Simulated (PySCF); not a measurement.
This PySCF input asks for the NMR shieldings of `CCO[C@@H]1C[O][GeH2][O]1`, C4H10GeO3; the geometry comes from GFN2-xTB.

```python
import basis_set_exchange as bse
import numpy as np
from pyscf import gto, dft
from pyscf.prop import nmr

atoms = """
C     2.587425    0.712837    0.016437
C     1.559187   -0.404528   -0.008335
O     0.435450    0.035663   -0.757698
C    -0.637358   -0.852765   -0.756955
C    -1.682545   -0.250147   -1.705547
O    -2.391721    0.745221   -1.001514
Ge   -2.065191    0.607392    0.733699
O    -1.201653   -0.941744    0.513431
H     2.886935    0.963466   -0.997603
H     3.459908    0.398097    0.582193
H     2.160665    1.598628    0.479778
H     1.244682   -0.663992    1.010826
H     1.972476   -1.306227   -0.484439
H    -0.322726   -1.860587   -1.069110
H    -1.175665    0.205101   -2.557274
H    -2.371757   -1.026735   -2.046752
H    -3.289242    0.326817    1.550578
H    -1.177629    1.719820    1.221867
"""
names = dict.fromkeys(["C", "O", "Ge", "H"], "pcSseg-1")
basis = {el: gto.basis.parse(bse.get_basis(n, elements=[el], fmt="nwchem")) for el, n in names.items()}
mol = gto.M(atom=atoms, basis=basis, charge=0, verbose=0)
mf = dft.RKS(mol, xc="PBE0")
mf.grids.level = 2
mf.grids.alignment = dft.numint.BLKSIZE   # the property module wants whole blocks of grid points
mf.conv_tol = 1e-9
mf.kernel()

calc = nmr.RKS(mf)   # GIAO
C = mf.mo_coeff
Co = C[:, mf.mo_occ > 0]
resp = mf.gen_response(singlet=True, hermi=2)
def vind(x):   # induced exchange potential for any number of trial vectors
    d = np.einsum("pi,xij,qj->xpq", C, 2 * x.reshape(-1, C.shape[1], Co.shape[1]), Co, optimize=True)
    return np.einsum("xpq,pi,qj->xij", resp(d - d.transpose(0, 2, 1)), C, Co, optimize=True).ravel()
mo1, _ = nmr.rhf.solve_mo1(calc, with_cphf=vind)
sigma = calc.kernel(mo1)
for i, s in enumerate(sigma):   # ppm
    w = np.linalg.eigvalsh((s + s.T) / 2)
    print("%2d %-2s iso %8.1f  s11 %8.1f  s22 %8.1f  s33 %8.1f" % (i, mol.atom_pure_symbol(i), w.mean(), *w))
```

Q: What does it print?

A: 
```
 0 C  iso    169.3  s11    154.5  s22    167.4  s33    185.9
 1 C  iso    121.4  s11     86.2  s22    111.0  s33    167.0
 2 O  iso    226.6  s11    160.6  s22    226.6  s33    292.7
 3 C  iso     83.8  s11     63.4  s22     84.0  s33    104.1
 4 C  iso    111.4  s11     90.3  s22    105.2  s33    138.7
 5 O  iso    326.3  s11    264.0  s22    330.5  s33    384.3
 6 Ge iso   1278.4  s11   1224.5  s22   1232.5  s33   1378.2
 7 O  iso    243.4  s11    190.2  s22    261.4  s33    278.8
 8 H  iso     30.2  s11     26.2  s22     28.3  s33     36.2
 9 H  iso     30.7  s11     26.5  s22     27.6  s33     37.9
10 H  iso     30.4  s11     25.9  s22     29.9  s33     35.4
11 H  iso     27.5  s11     22.1  s22     28.6  s33     31.8
12 H  iso     28.3  s11     23.7  s22     27.5  s33     33.6
13 H  iso     26.5  s11     22.8  s22     25.4  s33     31.4
14 H  iso     27.5  s11     23.4  s22     26.3  s33     32.8
15 H  iso     27.9  s11     22.5  s22     26.1  s33     35.0
16 H  iso     26.2  s11     19.6  s22     19.9  s33     39.0
17 H  iso     26.0  s11     18.8  s22     21.4  s33     37.6
```

These numbers come from an equivalent density-fitted implementation of the same equations, which agrees with the script to about 0.01 ppm for H and up to a few tenths of a ppm for heavy atoms, so last digits may differ.

Relativistic effects, spin–orbit coupling among them, are left out; they matter for Ge and for the light atoms bonded to it.

Size and cost of the density-fitted run: 210 basis functions, 56 s wall time on 1 thread of an Arm Neoverse V2, shared host; peak memory 0.86 GiB.
